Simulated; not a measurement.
Au(NCMe)Br (C₂H₃AuBrN). The state is a triplet with charge 0. Geometry PBE-D4/def2-SVP, that of the neutral singlet; atoms count from 1.

| atom | x (Å) | y (Å) | z (Å) |
| --- | --- | --- | --- |
| Au1 | 0.834 | -1.772 | 1.988 |
| N2 | 0.244 | -0.508 | 0.577 |
| C3 | -0.106 | 0.232 | -0.257 |
| C4 | -0.541 | 1.152 | -1.291 |
| H5 | -0.562 | 2.188 | -0.898 |
| H6 | -1.559 | 0.883 | -1.640 |
| H7 | 0.152 | 1.113 | -2.155 |
| Br8 | 1.538 | -3.290 | 3.676 |

In the def2 sets Au takes a core potential; there is no spin–orbit coupling. At PBE0-D4/def2-TZVP a singlet of charge 0 lies 5.06 eV below the triplet at the same geometry.

Problem. Estimate the Mulliken populations from the PBE0/def2-TZVP orbitals of the program.

Solution. 
```json
{"atom": "Au1", "charge (e)": "0.31", "spin (α − β)": "0.50", "d electrons": "9.33"}
{"atom": "N2", "charge (e)": "-0.33", "spin (α − β)": "0.32", "d electrons": "–"}
{"atom": "C3", "charge (e)": "-0.04", "spin (α − β)": "0.62", "d electrons": "–"}
{"atom": "C4", "charge (e)": "-0.26", "spin (α − β)": "-0.06", "d electrons": "–"}
{"atom": "H5", "charge (e)": "0.16", "spin (α − β)": "0.00", "d electrons": "–"}
{"atom": "H6", "charge (e)": "0.14", "spin (α − β)": "0.07", "d electrons": "–"}
{"atom": "H7", "charge (e)": "0.14", "spin (α − β)": "0.06", "d electrons": "–"}
{"atom": "Br8", "charge (e)": "-0.12", "spin (α − β)": "0.49", "d electrons": "–"}
```
Mulliken values depend strongly on the basis.

Problem. Where does the spin sit?

Solution. Summed by element: Au 0.50, N 0.32, C 0.55, H 0.13, Br 0.49, of 2 unpaired in all. Largest on single atoms: C3 0.62, Au1 0.50, Br8 0.49.

Problem. And the Mayer bond orders between heavy atoms (over 0.3)?

Solution. Au1–N2 0.93 (1.98 Å); Au1–Br8 1.06 (2.38 Å); N2–C3 2.00 (1.17 Å); C3–C4 1.08 (1.45 Å).
